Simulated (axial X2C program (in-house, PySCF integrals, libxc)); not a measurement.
**Levels of CnF by electron attachment to CnF⁺ (EOM-EA-CCSD)**

Calculated with an axial X2C code built on PySCF integrals: two-component X2C with atomic mean-field Coulomb and Gaunt terms, Gaussian nuclei, basis Cn dyall-acv3z, F dyall-av3z with contracted cores.

R = 2.079 Å (near the PBE0 minimum at charge 0 of the determinant lowest at the starting distance; the state shown can have its own minimum elsewhere).

Levels of CnF obtained by attaching an electron to CnF⁺:

```tsv
Ω	binding energy (eV)	above lowest (cm⁻¹)	attached spinor	one-particle weight
1/2	11.123	0	25% F pσ, 25% Cn dσ, 23% Cn sσ	0.95
1/2	6.120	40351	74% Cn pπ, 9% Cn pσ	0.96
3/2	4.106	56597	88% Cn pπ, 8% F pπ	0.97
1/2	3.538	61178	64% Cn pσ, 13% Cn pπ, 6% Cn dσ	0.92
```

This point took 59 s on 1 thread of Intel(R) Xeon(R) Processor @ 2.30GHz, on a shared host.

Reference electrons by ω block (each with its −ω partner): 1/2: 32, 3/2: 18, 5/2: 8, 7/2: 2. 18 electrons of CnF⁺ correlated (inner shells frozen), 92 natural virtual spinors (a truncated set); levels can be off by some tenths of an eV. Roots sought by Ω: (1/2: 5, 3/2: 4, 5/2: 2, 7/2: 1); the list ends where they run out and leaves out roots under 60 % one-particle weight. The solver can skip a root, and states that need a further excitation, which the method places far too high, are missing though they may lie low or lowest. T1 of the reference 0.034 (Lee–Taylor). The reference was not checked to be the lowest state of its species. Number of frozen shells: Cn 6 s, 5 p, 3 d, 2 f; F 1 s. Large amplitudes in the reference (orbital relaxation or multireference character) lower the reliability.
